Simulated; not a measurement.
Consider the cleavage of the Si–Si bond: `N#C[SiH](Cl)[SiH2]F` + `N[SiH2]S` → `N[SiH2]S[SiH2]F` + `N#C[SiH2]Cl`.

Computed with an electronic-structure code on PBE0-D4/def2-TZVP structures; ΔE is electronic, products minus reactants. CCSD(T)/CBS is the MP2 limit (def2-TZVPP, def2-QZVPP) plus CCSD(T) − MP2 in def2-TZVPP, frozen cores. DFT in def2-TZVPP. B3LYP here is the variant with VWN-RPA as its local correlation; programs differ in this. One conformer a species, not always the lowest.

`N#C[SiH](Cl)[SiH2]F`:

Cartesian coordinates in Å:
```
N 2.604 -1.328 0.907
C 1.814 -0.503 0.754
Si 0.464 0.727 0.471
Cl 1.203 2.226 -0.703
Si -1.247 -0.446 -0.631
F -2.478 0.551 -0.855
H 0.101 1.275 1.796
H -0.761 -0.918 -1.949
H -1.700 -1.583 0.208
```

`N[SiH2]S`:

Z-matrix (Å, degrees):
```
Si
S 1 2.151
N 1 1.706 2 111.5
H 1 1.484 2 111.6 3 -117.8
H 1 1.485 2 105.8 3 122.4
H 2 1.343 1 94.3 3 -148.1
H 3 1.006 1 122.1 2 53.2
H 3 1.006 1 120.4 2 -98.6
```

`N[SiH2]S[SiH2]F`:

```xyz
11

N    -1.004    0.799    1.629
Si   -0.925    0.955   -0.069
S    -0.797   -0.875   -1.220
Si    1.256   -1.252   -0.930
F     2.157   -0.461   -1.986
H    -1.803    0.368    2.066
H    -0.163    0.623    2.156
H    -2.183    1.565   -0.552
H     0.273    1.770   -0.378
H     1.690   -0.797    0.414
H     1.499   -2.696   -1.129
```

`N#C[SiH2]Cl`:

```xyz
6

N     2.028    1.160    0.732
C     1.089    0.586    0.392
Si   -0.399   -0.361   -0.149
Cl   -1.872    0.968   -0.602
H    -0.818   -1.218    0.976
H    -0.027   -1.134   -1.348
```

```csv
level,ΔE (kJ/mol),difference from CCSD(T)/CBS
PBE-D4,-77.4,12.0
r2SCAN-D4,-87.3,2.1
PBE0-D4,-81.4,8.0
B3LYP-D4,-82.8,6.6
ωB97X-V,-85.0,4.4
ωB97M-V,-91.9,-2.5
B2PLYP,-87.3,2.1
PBE,-76.0,13.4
r2SCAN,-87.0,2.4
PBE0,-80.4,9.0
B3LYP,-80.5,8.9
HF/def2-TZVPP,-88.7,0.7
MP2/def2-TZVPP,-97.5,-8.1
SCS-MP2/def2-TZVPP,-94.0,-4.6
CCSD/def2-TZVPP,-86.7,2.7
CCSD(T)/def2-TZVPP,-87.8,1.6
HF/def2-QZVPP,-89.0,0.4
MP2/def2-QZVPP,-98.5,-9.1
SCS-MP2/def2-QZVPP,-95.0,-5.6
HF/CBS(def2),-89.1,0.3
MP2/CBS(def2),-99.1,-9.7
CCSD/CBS(def2),-88.2,1.2
CCSD(T)/CBS,-89.4,0
```

Largest T1 diagnostic among the species: 0.012.

From PBE to PBE0 (25 % exact exchange), in def2-TZVPP and without D4, ΔE moves by −4.4 kJ/mol.

CCSD(T)/CBS has its own doubt, a few kJ/mol and more with outer-core shells, so smaller differences from it don't rank the levels.

Wall-clock times of runs on species here (6 to 11 atoms): PBE-D4/def2-TZVPP single point (4 runs), 1.7 to 4.2 s each; B3LYP-D4/def2-TZVPP single point (4 runs), 2.5 to 8 s each; B97M-V/def2-TZVPP single point (3 runs), 4.6 to 12 s each; wB97M-V/def2-TZVPP single point (4 runs), 6.5 to 19 s each; PBE0-D4/def2-TZVP relaxation (4 runs), 15 to 63 s each; CCSD(T)/def2-TZVPP single point (4 runs), 22 s to 4.1 min each. They ran on 2 to 4 threads of Arm Neoverse V1 (where recorded). Some hosts were shared, and the program was a development build.
